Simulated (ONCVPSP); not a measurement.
## Cutoff test, aluminium, ONCV

ONCVPSP 4.0.1 input, shortened (lines: element, Z, core and valence counts, functional; n l f; lmax; l rc ep ncon nbas qcut; lloc lpopt rc5 dvloc0; l nproj debl; icmod fcfact rcfact), BLYP, scalar-relativistic:

```
  Al 13.00    1    4  -106131      upf
    1    0    2.00
    2    0    2.00
    2    1    6.00
    3    0    2.00
    3    1    1.00
    1
    0    1.15    0.00    4    7   13.00
    1    0.90    0.00    3    6   17.60
    4    1    0.65    0.00
    0    2    2.20
    1    2    1.20
    3    4.75    1.15
```

Problem. For each optimised wave give the share of its norm inside rc, the residual kinetic energy above qcut (Ha) and the cutoffs (Ha) for errors of 10, 1, 0.1 and 0.01 mHa per electron.

Solution.

```csv
wave,norm inside rc,residual KE,10 mHa,1 mHa,0.1 mHa,0.01 mHa
2s,0.952,2.2e-08,19.7,25.8,31.3,53.2
3s,0.047,5.1e-09,13.4,19.5,35.4,56.7
2p,0.843,1.5e-07,83.0,101.6,116.6,129.3
3p,0.018,6.1e-09,54.1,79.7,100.7,117.8
```

The occupied waves need 102 Ha and 117 Ha for 1 and 0.1 mHa. 1 of 4 tests not solved or not reliable.

Time and hardware: the ONCVPSP run behind this took 2.4 s on one thread (processor not recorded).
